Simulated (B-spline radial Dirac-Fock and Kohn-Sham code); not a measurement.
Mβ (M4-N6) energies across the elements Bi to No

Calculated with a radial atomic solver, using ΔSCF Dirac-Fock with Breit, self-energy and vacuum polarisation, finite nucleus, configuration average. Free neutral atoms. Electron correlation is not included.

```tsv
Z	element	energy (eV)	wavelength (Å)
83	Bi	2528.0	4.9044
84	Po	2612.1	4.7466
85	At	2697.6	4.5961
86	Rn	2784.6	4.4524
87	Fr	2873.2	4.3151
88	Ra	2963.4	4.1839
89	Ac	3055.0	4.0584
90	Th	3148.2	3.9382
91	Pa	3242.8	3.8234
92	U	3338.9	3.7133
93	Np	3436.5	3.6078
94	Pu	3535.7	3.5066
95	Am	3636.4	3.4095
96	Cm	3738.7	3.3162
97	Bk	3842.5	3.2267
98	Cf	3947.9	3.1405
102	No	4384.9	2.8275
```

Q: How well does Moseley's law, √E linear in Z, describe these energies?

A: A straight-line fit gives √(E/eV) = 0.8382·(Z − 23.05). The slope squared is 0.0516 Ry, against 0.0486 Ry for a hydrogen-like ion. The residuals, fit less computed, are Bi -2.7, Po -1.8, At -0.9, Rn -0.2, Fr +0.4, Ra +0.8, Ac +1.1, Th +1.3, Pa +1.5, U +1.6, Np +1.6, Pu +1.4, Am +1.1, Cm +0.6, Bk +0.1, Cf -0.7, No -5.2 eV.
